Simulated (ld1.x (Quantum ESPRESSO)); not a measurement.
# PBE PAW dataset for boron, non-relativistic all-electron reference.

```json
{
  "Element": "boron (B)",
  "Generator": "ld1.x (Quantum ESPRESSO) 7.5",
  "Type": "PAW",
  "Functional": "PBE",
  "Relativity": "non-relativistic",
  "Frozen core": "[He]",
  "Valence charge": "3",
  "Reference configuration": "2s2 2p1",
  "Partial waves": "2s (bound): rcut 1.45, rcutus 1.75 bohr; 2s channel at 0.2 Ry: rcut 1.45, rcutus 1.75 bohr; 2p (bound): rcut 2.65, rcutus 2.85 bohr; 2p channel at 0.2 Ry: rcut 2.65, rcutus 2.85 bohr",
  "Local potential": "all-electron potential smoothed inside 2.25 bohr (lloc = -1)",
  "Core correction": "Bessel-smoothed model core inside 0.90 bohr",
  "Augmentation charge": "BESSEL, radius 1.40 bohr"
}
```

All-electron outer shells of the reference configuration (PBE, non-relativistic, ld1.x):

| shell | level (eV) | outermost node (bohr) | outermost maximum (bohr) |
| --- | --- | --- | --- |
| 2s | -9.44 | 0.46 | 1.52 |
| 2p | -3.61 | – | 1.57 |

**Question.** Estimate the cutoffs (Ry, on a coarse ladder) from which the occupation-weighted sum of valence levels, in a spherical-Bessel basis at the reference potential, stays within 10 and 1 mRy of its value at 400 Ry.

**Answer.** 6 Ry and 10 Ry.

**Question.** What does a ghost test show?

**Answer.** No extra level below or beside the all-electron valence levels (s, p, d, f tested).

**Question.** Is the overlap operator S = 1 + Σ q|β⟩⟨β| positive definite (Bessel basis up to 400 Ry)?

**Answer.** Yes: its lowest eigenvalue is 0.56 (s channel).

**Question.** Tests: 2s2 2p0; 2s1 2p0; 2s2 2p0.5; 2s0 2p3; 2s1 2p1; 2s1 2p2; 2s2 2p1.3. Which has the largest error in its energy relative to the reference configuration, and how large is it?

**Answer.** 2s1 2p0, with -5.0 meV (all-electron minus pseudo) on +33.64 eV.

The run behind this took 1.4 s of wall time on one thread (processor not recorded).
